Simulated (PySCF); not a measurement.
Electron correlation in Ac⁸⁴⁺ (actinium, charge +84)

[He] 2s2 2p1, 2P determinant. All numbers are calculated (PySCF 2.14, scalar relativity by spin-free X2C-1e, in an uncontracted even-tempered set (15 s from 70 bohr⁻², ratio 2.5; 11 p from 91 bohr⁻², ratio 2.5; 5 d from 330 bohr⁻², ratio 2.7; 4 f from 500 bohr⁻², ratio 2.7)). Frozen: nothing; 5 electrons correlated; the 7 highest virtual orbitals of each spin left out.

```tsv
level	correlation energy (mhartree)
CCSD	-263.63
(T)	-0.03
CCSD(T)	-263.66
```

Diagnostics: T1 = 2.9e-05, D1 = 0.0001, largest double amplitude 0.014.

Question: Is a single reference adequate?

Answer: Yes, within this model without spin-orbit coupling: T1 lies below 0.03 and no double amplitude reaches 0.07.

At this charge the one-electron X2C treatment keeps the bare 1/r₁₂, with no two-electron picture change or Breit term. That inflates the 1s pair energies well beyond their four-component values; and a scalar Hamiltonian misses the large spin-orbit splitting of the p shells, which matters for ns² → np² pairs.
